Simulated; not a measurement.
Reactions of `BBCl`.

Gas-phase electronic energies from the program, PBE0-D4/def2-TZVP geometries. CBS: MP2 limit from def2 TZ/QZ plus the TZ coupled-cluster correction, frozen cores. This one scheme is used for every species. DFT in def2-TZVPP. def2 core potentials past Kr. For Ga, Te outer-core shells are correlated without core-valence functions, which leaves a few kJ/mol of doubt a bond. Scalar relativity is left out up to krypton. Each species was taken in one conformer, which may not be the lowest.

```tsv
reaction	PBE0-D4 (eV)	CCSD(T)/CBS(def2) (eV)
`BBCl` + HCl → `ClBCl` + BH₃	-0.94	-0.98
`BBCl` + H₂Te → `ClB[TeH]` + BH₃	-0.66	-0.75
`BBCl` + `[OH][AlH2]` → `[BH2][AlH][OH]` + `BCl`	0.25	0.20
`BBCl` + `C[SiH](O)F` → `BBO[SiH](C)F` + HCl	-0.25	-0.30
`BBCl` + `C=N` → `BBC=N` + HCl	0.88	0.93
`BBCl` + CH₃SH → `SCBCl` + BH₃	-0.06	-0.13
`BBCl` + `C[SiH3]` → `BBC[SiH3]` + HCl	0.74	0.76
`BBCl` + `[SH][GaH][Cl]` → `B[S][GaH][Cl]` + `BCl`	-0.98	-1.02
`BBCl` + `CC(N)F` → `BNC(C)F` + `BCl`	-1.51	-1.57
```

Largest T1 diagnostic: 0.015, for `BBC=N`.

Wall-clock times of runs on species here: PBE0-D4/def2-TZVP vibrational analysis (21 runs), 1.5 s to 3.7 min each. They ran on 2 to 4 threads of various AMD EPYC, Arm Neoverse and Intel Xeon processors (where recorded). Some shared hosts; development build.
